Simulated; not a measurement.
Input (B97M-V/def2-TZVPD):

Input:
```yaml
crystal:
  periodic: [false, false, false]
  atoms:
    - {symbol: Ag, position_ang: [-0.00000000, -0.00000000, -1.51076629]}
    - {symbol: I, position_ang: [0.00000000, 0.00000000, 1.33973614]}
basis:
  gaussian:
    orbitals: def2-TZVPD
hamiltonian:
  xc: {name: B97M-V}
total_charge: -1
magnetization: {spin_polarized: true, initial_magnetization: 1}
output: {forces: true}
```

End of the output:

```
integrals: 0.04 GiB planned
767 factors; their error is unknown
mean field: 0.48 GiB planned
mean field evaluation 1: about -12100.6787 eV, gradient 2.5e1 eV
mean field evaluation 2: about -12095.7558 eV, gradient 4.6e1 eV
mean field evaluation 4: about -12102.9675 eV, gradient 2.1e0 eV
mean field evaluation 8: about -12102.9864 eV, gradient 1.8e-2 eV
mean field evaluation 16: about -12102.9864 eV, gradient 2.3e-5 eV
mean field -12102.98637385 eV, -444.7765455401 hartree, gradient 2.3e-5 eV, S^2 0.751573; 0 other end points of the search recorded, 0 dependent functions left out
the calculation of the forces begins
reference -12102.98643359 eV, -444.7765477356 hartree; 23, 22 occupied and 76, 77 virtual orbitals, 767 factors
Total energy: -12102.98643359 eV, -444.7765477356 hartree
Atom 0 at    -0.000000    -0.000000    -1.510766 Å, force    -0.000000     0.000000     0.043714 eV/Å
Atom 1 at     0.000000     0.000000     1.339736 Å, force    -0.000000    -0.000000    -0.043714 eV/Å
Dipole moment:    -0.000000    -0.000000    -0.070904 e Å
```

The spin state was set by rule; other spins were not relaxed.
